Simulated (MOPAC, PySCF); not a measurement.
Ligand exchange on a metal centre used in film growth or etching (Hf OH-H). All species are isolated molecules in the gas phase. One relaxed conformer stands for each flexible species; it need not be the lowest.

Quantity: redistribution energy (mixed species minus the weighted end members), in kJ/mol. Semi-empirical values (MOPAC) are differences of heats of formation.

Level 1: SVWN5/6-31G* (LANL2DZ on Hf) // r2SCAN-D4/def2-SVP (PySCF)
Level 2: frozen-core MP2/6-31G* (LANL2DZ on Hf) // r2SCAN-D4/def2-SVP (PySCF)
Level 3: PM6 // r2SCAN-D4/def2-SVP (MOPAC)
Level 4: PM7 // r2SCAN-D4/def2-SVP (MOPAC)

```tsv
species	level 1	level 2	level 3	level 4
3 of 4 OH replaced by H: [Hf(OH)(H)3]	-43.3	[?]	-129.3	16.09
2 of 4 OH replaced by H: [Hf(OH)2(H)2]	[?]	-59.0	-137.3	17.36
1 of 4 OH replaced by H: [Hf(OH)3(H)]	-54.5	[?]	-101.1	7.99
```

**Question.** Fill in the missing entries.

**Answer.** 
- 3 of 4 OH replaced by H: [Hf(OH)(H)3], level 2: -40.05
- 2 of 4 OH replaced by H: [Hf(OH)2(H)2], level 1: -65.0
- 1 of 4 OH replaced by H: [Hf(OH)3(H)], level 2: -47.8
